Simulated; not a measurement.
All-electron atom: Fm XXXIV in [Kr] 4d10 4f14 5s1 5p5 5f1 (not the ground configuration).

Calculated with a radial shooting solver on a logarithmic mesh with Libxc functionals: Dirac Kohn-Sham, PBEsol, spin-unpolarised, spherical densities, point nucleus; open shells are shared between the two j in proportion to 2j + 1.

Energy parts (eV):
part                       energy
total                  -936263.68
kinetic                1217685.52
electron-nucleus      -2412228.40
Hartree                 272179.29
exchange-correlation    -13900.08

Orbitals (lengths in bohr, moments of r in powers of bohr; <r^-3> diverges for s and p1/2; r(90%) holds 90 % of the orbital's charge):
orbital      occ.  eigenvalue (eV)  r(90%)  <1/r>  <r^-3>
1s1/2           2        -143567.5  0.0224  145.0       -
2s1/2           2        -28534.68  0.0787  37.36       -
2p1/2           2        -27607.64  0.0677  37.15       -
2p3/2           4        -21751.58  0.0828  25.12   48060
3s1/2           2        -8133.214   0.191  13.43       -
3p1/2           2        -7716.044   0.183  13.29       -
3p3/2           4        -6332.905   0.211  10.09   12410
3d3/2           4        -5702.977   0.188  9.996    2231
3d5/2           6        -5437.147   0.195  9.414    1627
4s1/2           2        -2878.385   0.396  5.795       -
4p1/2           2        -2686.318   0.397  5.675       -
4p3/2           4        -2303.493   0.448  4.582    3511
4d3/2           4        -2007.620   0.448  4.420   607.2
4d5/2           6        -1938.807   0.462  4.217   430.6
4f5/2           6        -1550.429   0.448  3.998   113.5
4f7/2           8        -1530.829   0.454  3.922   105.1
5s1/2           1        -1341.181   0.742  2.825       -
5p1/2     1.66667        -1257.175   0.758  2.737       -
5p3/2     3.33333        -1134.496   0.834  2.352    1166
5d3/2           0        -1006.462   0.870  2.223   195.2
5d5/2           0        -984.4107   0.889  2.154   139.9
5f5/2    0.428571        -827.2025   0.945  1.972   34.57
5f7/2    0.571429        -821.2072   0.953  1.950   32.24
6s1/2           0        -780.4825    1.22  1.664       -
6p1/2           0        -739.7204    1.25  1.615       -
6p3/2           0        -684.8567    1.35  1.440   532.5
6f5/2           0        -533.6124    1.54  1.244   17.03
6f7/2           0        -530.6309    1.55  1.233   15.89

The highest occupied level is 5f7/2 at -821.21 eV. The configuration is held as typed, so some empty levels lie below it. The density falls to 0.001 e/bohr^3 at r = 1.42 bohr. Summed over all electrons, <r^2> = 6.353 bohr^2, which gives a Langevin (diamagnetic) susceptibility term of -5.03 x 10^-6 cm^3/mol.

The calculation behind this needed 0.14 s (wall time) on one thread (processor not recorded).
